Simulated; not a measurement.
Sg+, configuration [Rn] 5f14 6d3 7s1 6f1 (not the ground configuration). All-electron calculation, non-relativistic Kohn-Sham, r2SCAN, spin-polarised, spherical densities, point nucleus; open shells are filled with parallel spins first (spin-orbit coupling, left out, can overturn this in heavy ions); meta-GGA in the generalised Kohn-Sham scheme; relativity is left out, which matters for an element this heavy. Program: a radial shooting solver on a logarithmic mesh with Libxc functionals.

Unscreened Slater integrals over Kohn-Sham orbitals (cm^-1). They are taken over the spin-up orbitals.

integral,value
"F0(6f,6f)",26350
"F2(6f,6f)",13488
"F4(6f,6f)",8711.2
"F6(6f,6f)",6348.1
"F0(6f,7s)",33539
"G3(6f,7s)",5782.2
"F0(6f,6d)",34535
"F2(6f,6d)",6100.6
"F4(6f,6d)",2465.2
"G1(6f,6d)",3202.1
"G3(6f,6d)",1906.1
"G5(6f,6d)",1328.6
"F0(6f,6p)",34751
"F2(6f,6p)",3818.2
"G2(6f,6p)",762.08
"G4(6f,6p)",519.97
"F0(7s,7s)",61166
"F0(7s,6d)",71624
"G2(7s,6d)",15376
"F0(7s,6p)",75076
"G1(7s,6p)",5591.1
"F0(6d,6d)",100330
"F2(6d,6d)",53594
"F4(6d,6d)",35837
"F0(6d,6p)",113180
"F2(6d,6p)",57587
"G1(6d,6p)",68712
"G3(6d,6p)",43013
"F0(6p,6p)",134180
"F2(6p,6p)",73843

Derived for the open shells (J is the average intra-shell exchange parameter used in DFT+U). 6d: Racah B = F2/49 - 5 F4/441 = 687.4 cm^-1, C = 35 F4/441 = 2844 cm^-1, C/B = 4.14, F4/F2 = 0.669, J = (F2 + F4)/14 = 6388 cm^-1. 6f: F4/F2 = 0.646, F6/F2 = 0.471, J = (286 F2 + 195 F4 + 250 F6)/6435 = 1110 cm^-1.

The calculation behind this took 0.27 s of wall time on one thread (processor not recorded).
